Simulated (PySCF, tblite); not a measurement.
C₆H₁₂F₂SSi.
Cartesian coordinates in Å at the GFN2-xTB level; atoms count from 1:
```xyz
22
C6H12F2SSi angstrom
C      2.4061    0.6803    0.5333
C      2.1908   -0.7399    0.0421
C      2.2787   -0.8528   -1.4705
S      0.5998   -1.4356    0.6712
C     -0.6190   -0.2709    0.0530
C     -0.9553    0.9457    0.9450
Si    -2.3501   -0.3067    0.8058
C     -3.7640    0.1650   -0.4219
F     -4.8594    0.5849    0.2699
F     -3.3843    1.2079   -1.2090
H      2.3108    0.7284    1.6157
H      1.6799    1.3553    0.0864
H      3.4038    1.0178    0.2579
H      2.9214   -1.4096    0.5040
H      2.0742   -1.8721   -1.7895
H      1.5655   -0.1872   -1.9525
H      3.2778   -0.5771   -1.8031
H     -0.4763   -0.0768   -1.0026
H     -0.3991    1.0011    1.8701
H     -1.0042    1.9038    0.4417
H     -2.8010   -1.2079    1.8438
H     -4.1066   -0.6341   -1.0933
```

Method used: PBE0/pcSseg-1 in PySCF (dipole) on a GFN2-xTB geometry, gas phase.

Take the most abundant isotopes and a rigid rotor. The values belong to one conformer with, in the numbering `[CH3:1][CH:2]([CH3:3])[S:4][C@@H:5]1[CH2:6][Si@H:7]1[CH:8]([F:9])[F:10]`, C1–C2–S4–C5 58°, C2–S4–C5–C6 -89°, C6–Si7–C8–F9 -104°.

**Question.** What are A, B and C (MHz)?

**Answer.** Ia = 233.66, Ib = 1242.15, Ic = 1288.41 u·Å²; 505379 MHz·u·Å²/I gives A = 2163, B = 406.9, C = 392.2 MHz.

**Question.** Classify the top.

**Answer.** A near-prolate asymmetric top; Ray's κ = -0.983.

**Question.** What does the inertial defect say?

**Answer.** Not planar: Δ = Ic − Ia − Ib = -187.40 u·Å². For a rigid frame Δ = −2 Σ m c², so Σ m c² = 93.70 u·Å² lies off the ab plane: 25.37 from hydrogen and 68.33 from heavier atoms. The atom farthest from that plane is 2.06 Å away.

**Question.** Give the other two planar moments, Paa and Pbb, and the rms extents of the mass along the axes.

**Answer.** Paa = Σ m a² = (Ib + Ic − Ia)/2 = 1148.45 and Pbb = Σ m b² = (Ia + Ic − Ib)/2 = 139.96 u·Å². With the mass M = 182.04 u, the rms extents √(P/M) along a, b and c are 2.51, 0.88, 0.72 Å.

**Question.** Where do the levels up to J = 3 lie, in cm⁻¹?

**Answer.** Above 0(0,0):
J = 1: 1(0,1) 0.0267, 1(1,1) 0.0852, 1(1,0) 0.0857
J = 2: 2(0,2) 0.0800, 2(1,2) 0.1381, 2(1,1) 0.1395, 2(2,1) 0.3152, 2(2,0) 0.3152
J = 3: 3(0,3) 0.1599, 3(1,3) 0.2173, 3(1,2) 0.2202, 3(2,2) 0.3952, 3(2,1) 0.3952, 3(3,1) 0.6893, 3(3,0) 0.6893
The levels of one J sum to (2J + 1)J(J + 1)(A + B + C)/3.

**Question.** Predict some low-J microwave lines.

**Answer.** The dipole components are |μa| = 1.52 D, |μb| = 0.42 D, |μc| = 0.34 D. The squared components, which scale the intensities, stand as 1.00 : 0.08 : 0.05 (a : b : c). Some lines, for components of 0.1 D or more:

```json
{"type": "a", "branch": "R", "J(Ka,Kc)": "1(0,1) ← 0(0,0)", "MHz": "799", "lower level (cm⁻¹)": "0.000"}
{"type": "a", "branch": "R", "J(Ka,Kc)": "2(1,2) ← 1(1,1)", "MHz": "1584", "lower level (cm⁻¹)": "0.085"}
{"type": "b", "branch": "Q", "J(Ka,Kc)": "4(1,3) ← 4(0,4)", "MHz": "1837", "lower level (cm⁻¹)": "0.267"}
{"type": "a", "branch": "R", "J(Ka,Kc)": "4(1,4) ← 3(1,3)", "MHz": "3167", "lower level (cm⁻¹)": "0.217"}
{"type": "a", "branch": "R", "J(Ka,Kc)": "4(0,4) ← 3(0,3)", "MHz": "3196", "lower level (cm⁻¹)": "0.160"}
{"type": "a", "branch": "R", "J(Ka,Kc)": "4(2,2) ← 3(2,1)", "MHz": "3197", "lower level (cm⁻¹)": "0.395"}
{"type": "b", "branch": "R", "J(Ka,Kc)": "4(1,4) ← 3(0,3)", "MHz": "4887", "lower level (cm⁻¹)": "0.160"}
{"type": "b", "branch": "Q", "J(Ka,Kc)": "3(2,1) ← 3(1,2)", "MHz": "5247", "lower level (cm⁻¹)": "0.220"}
{"type": "b", "branch": "Q", "J(Ka,Kc)": "2(2,1) ← 2(1,2)", "MHz": "5312", "lower level (cm⁻¹)": "0.138"}
{"type": "b", "branch": "R", "J(Ka,Kc)": "3(2,2) ← 2(1,1)", "MHz": "7665", "lower level (cm⁻¹)": "0.140"}
{"type": "c", "branch": "R", "J(Ka,Kc)": "3(2,2) ← 2(1,2)", "MHz": "7709", "lower level (cm⁻¹)": "0.138"}
{"type": "b", "branch": "R", "J(Ka,Kc)": "4(2,3) ← 3(1,2)", "MHz": "8443", "lower level (cm⁻¹)": "0.220"}
{"type": "c", "branch": "R", "J(Ka,Kc)": "4(3,1) ← 3(2,1)", "MHz": "12013", "lower level (cm⁻¹)": "0.395"}
{"type": "b", "branch": "Q", "J(Ka,Kc)": "4(4,0) ← 4(3,1)", "MHz": "12343", "lower level (cm⁻¹)": "0.796"}
```

**Question.** Estimate the classical rotational partition function at 25 K, 200 K and 298.15 K.

**Answer.** Point group C1, symmetry number σ = 1; q = (√π/σ)·√((kT/h)³/(ABC)), k/h = 20836.6 MHz/K: 35900 at 25 K, 812000 at 200 K, 1480000 at 298.15 K.

Its GFN2-xTB frequencies are all real (lowest 24 cm⁻¹). These are rigid-rotor constants of the computed structure; measured ground-state constants (B0) also hold zero-point vibration. A rigid rotor knows nothing of internal rotation, which can split or shift real lines.

Wall-clock times with 22 atoms in the input: PBE0/pcSseg-1 NMR shielding in PySCF, 1.8 min, on one thread of Arm Neoverse N1. The hosts were shared, so the times are rough.
